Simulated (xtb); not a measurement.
F5OSi2, charge +1, singlet, geometry from GFN2-xTB (a state made from the parent by changing its charge). Base run: GFN0-xTB (xtb).

The xtb input:
```
$ xtb mol.xyz --gfn 0 --chrg 1 --json

# file mol.xyz
8

F      2.52606078    -1.37086300     0.02894850
Si     1.70176442    -0.09884788    -0.25710562
F      2.52661788     1.08525068    -0.80212720
O      0.18977951    -0.01893190    -0.02059400
Si    -1.49023487     0.08533980     0.22694552
F     -1.61934745     1.12209187     1.37565605
F     -1.90269883    -1.36080255     0.61210987
F     -2.02837124     0.56216390    -1.14936577
```

Variants of this job, named by their change:

```tsv
change	ΔE vs base (kJ/mol)	HOMO-LUMO gap (eV)
base	0.00	4.36
etemp = 5000	___	4.36
acc = 30	0.00	4.36
etemp = 3000	-0.05	4.36
acc = 0.0001	0.00	4.36
```

Question: Some entries are withheld; supply them.

Answer: 
- etemp = 5000, ΔE vs base (kJ/mol): -3.10
